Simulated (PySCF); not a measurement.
Computed with TPSSh-D3(BJ)/def2-TZVP // r2SCAN-D4/def2-SVP (PySCF). Gas-phase values, no solvent. One relaxed conformer stands for a flexible species; it need not be the lowest. 

Reference species: [Zr(OCH3)4] (neutral, multiplicity 1).

```
Property                                  Value
-------------------------------------  --------
coordination number                           4
LUMO                                   -0.07 eV
charge on the central atom (Mulliken)    1.76 e
```

Changed species: [Zr(OCH3)(Br)3] (3 of 4 OCH3 replaced by Br; the reference has 0 of 4 OCH3 replaced by Br).

Q: Predict the effect on the coordination number, LUMO and charge on the central atom (Mulliken).

A: the coordination number hardly moves; the LUMO decreases by 2.45 eV, to -2.52 eV; the charge on the central atom (Mulliken) falls by 0.32 e, to 1.44 e.
